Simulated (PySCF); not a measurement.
C6H17N2Si, SMILES CC[N][SiH2]N(CC)CC (connectivity only; charge and spin as stated), charge -1, multiplicity 1.

The structure is a stationary point at B3LYP-D3(BJ)/def2-SVPD. The spin state was assumed, not searched. The isomer is the one that the SMILES or the coordinates give; other isomers of the formula were not compared. The values are those of a single conformer.

The numbers are results of PBE/def2-SVPD (PySCF), not measurements.

Isolated molecule, no solvent. A positive occupied level means that this level leaves the electron formally unbound; only the finite basis holds it.

total energy: -636.95442 hartree
highest occupied level: 0.51 eV
lowest empty level: 3.08 eV
orbital gap: 2.57 eV
dipole moment about the centre of nuclear charge: 4.86 D
